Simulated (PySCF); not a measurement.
**NMR parameters of [Cu(CO)3]+**

[Cu(CO)3]+, [C3CuO3]+.

Geometry:
| atom | x (Å) | y (Å) | z (Å) |
| --- | --- | --- | --- |
| Cu1 | 0.002 | -0.015 | -0.009 |
| C2 | 1.973 | 0.016 | -0.014 |
| O3 | 3.093 | 0.032 | -0.017 |
| C4 | -0.999 | 1.682 | -0.084 |
| O5 | -1.560 | 2.650 | -0.128 |
| C6 | -0.944 | -1.741 | 0.070 |
| O7 | -1.473 | -2.726 | 0.115 |

Total charge +1.

GIAO calculations in PySCF 2.14 on the PBE0-D3(BJ)/def2-SVP structure: isolated species, non-relativistic, equivalent atoms averaged; basis pcSseg-1 (pcSseg-2 on Cu).

Problem. Give the isotropic shieldings (ppm) with B3LYP, PBE, PBE0.

Solution. 
```
             atoms             environment  B3LYP    PBE   PBE0
               Cu1        Cu bonded to 3 C    778    541    819
          O3/O5/O7      oxygen bonded to C  -88.6  -80.5  -87.6
          C2/C4/C6  carbon bonded to Cu, O    7.0   14.1   10.0
HOMO–LUMO gap (eV)                       –   6.22   4.10   6.77
```

Problem. And the chemical shifts, against references computed in the same way?

Solution. 
```tsv
atoms	nucleus, reference	B3LYP	PBE	PBE0
O3/O5/O7	17O, H2O	422.7	415.1	422.2
C2/C4/C6	13C, TMS	172.2	166.0	174.4
```

Problem. Which part of the shielding of Cu1 depends on the functional?

Solution. Diamagnetic: B3LYP 2408, PBE 2408, PBE0 2409 ppm; paramagnetic: B3LYP -1630, PBE -1866, PBE0 -1590 ppm. The diamagnetic part, set mainly by inner electrons, hardly moves; the paramagnetic part goes with low-lying magnetically allowed excitations and carries the spread.

Problem. What couplings does PBE/pcJ-1 (pcSseg-1 on Cu) give?

Solution. 1J(C2,O3) = 21.1, 2J(C2,C4) = 11.8 Hz (averaged over equivalent pairs; isotopes 13C, 17O).

Unscaled 17O shifts of doubly bonded oxygen tend to come out too high, by tens of ppm or more. Experimental scales use liquid or dissolved standards, which lie at an offset from isolated H2O (liquid H2O: subtract about 36 ppm).

Wall time of the runs with 7 atoms in the input: B3LYP/pcSseg-1 Cu:pcSseg-2 NMR shielding, 16 s; PBE0/pcSseg-1 Cu:pcSseg-2 NMR shielding, 24 s; PBE/pcSseg-1 Cu:pcSseg-2 NMR shielding, 30 s; PBE/pcJ-1 Cu:pcSseg-1 indirect spin-spin coupling, 33 s. They ran on one thread of Arm Neoverse V1. Each time covers all that its run computed. The hosts were shared, so the times are rough.
